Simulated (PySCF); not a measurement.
**Finite-field polarisability of Cu- (copper, charge -1)**

[Ar] 3d10 4s2, closed-shell 1S. Computed with PySCF 2.14 in x2c-TZVPPall with one added diffuse shell each of s, p, d, f type (7s6p5d3f1g, 80 functions), with the spin-free X2C one-electron Hamiltonian (Gaussian nucleus). Frozen: [Ar]. Energy changes in a uniform field (μhartree):

```json
{"axis": "x", "F (au)": "0.00095", "HF": "-99.592", "MP2": "-60.639", "CCSD": "-72.536", "CCSD(T)": "-66.197"}
{"axis": "x", "F (au)": "0.0019", "HF": "-398.490", "MP2": "-242.827", "CCSD": "-290.399", "CCSD(T)": "-265.086"}
```

Derive α along x at CCSD(T) from the two fields.

With ΔE = −αF²/2 − γF⁴/24, α = −(16 ΔE(F) − ΔE(2F))/(6F²) = 146.6 bohr³.

And the mean polarisability at each level?

HF 220.7, MP2 134.3, CCSD 160.7, CCSD(T) 146.6 bohr³.

The polarisability of an anion needs two sets of diffuse s and p functions; this basis lacks them, so these values show the method and not the converged property.

Time and hardware: the PySCF run behind this took 27 s of wall time on one thread of Arm Neoverse V2. The host was shared, so the time is rough. Work shared with other runs, such as the integrals, isn't counted.
